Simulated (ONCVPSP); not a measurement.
# Plane-wave convergence, ONCV potential for In

ONCVPSP 4.0.1 input, shortened (lines: element, Z, core and valence counts, functional; n l f; lmax; l rc ep ncon nbas qcut; lloc lpopt rc5 dvloc0; l nproj debl; icmod fcfact rcfact), BLYP, scalar-relativistic:

```
  In 49.00    8    3  -106131      upf
    1    0    2.00
    2    0    2.00
    2    1    6.00
    3    0    2.00
    3    1    6.00
    3    2   10.00
    4    0    2.00
    4    1    6.00
    4    2   10.00
    5    0    2.00
    5    1    1.00
    2
    0    1.80    0.00    4    7    3.30
    1    2.60    0.00    3    7    3.10
    2    1.60    0.00    3    8   10.90
    4    5    1.15    6.00
    0    2    2.90
    1    2    3.10
    2    2    2.20
    1    0.20    0.00
```

Question: For each optimised wave give the share of its norm inside rc, the residual kinetic energy above qcut (Ha) and the cutoffs (Ha) for errors of 10, 1, 0.1 and 0.01 mHa per electron.

Answer:

| wave | norm inside rc | residual KE | 10 mHa | 1 mHa | 0.1 mHa | 0.01 mHa |
| --- | --- | --- | --- | --- | --- | --- |
| 5s | 0.192 | 1.4e-03 | 3.4 | 8.9 | 35.5 | 50.5 |
| s projector 2 | 0.110 | 6.5e-02 | 25.2 | 50.5 | 58.5 | 82.4 |
| 5p | 0.248 | 1.4e-04 | 0.9 | 3.1 | 5.7 | 23.1 |
| p projector 2 | 0.144 | 5.6e-02 | 8.5 | 29.1 | 42.6 | 81.8 |
| 4d | 0.820 | 6.7e-09 | 29.1 | 36.6 | 42.8 | 48.0 |
| d projector 2 | 0.067 | 8.5e-09 | 25.2 | 33.8 | 41.0 | 47.1 |

The occupied waves need 37 Ha and 43 Ha for 1 and 0.1 mHa. Note: no bound ghost flagged; GHOST(+) flagged for s at 4.4 eV, p at 86.3 eV. 3 of 4 tests not solved or not reliable.

The ONCVPSP run behind this took 4.7 s (wall time) on one thread (processor not recorded).
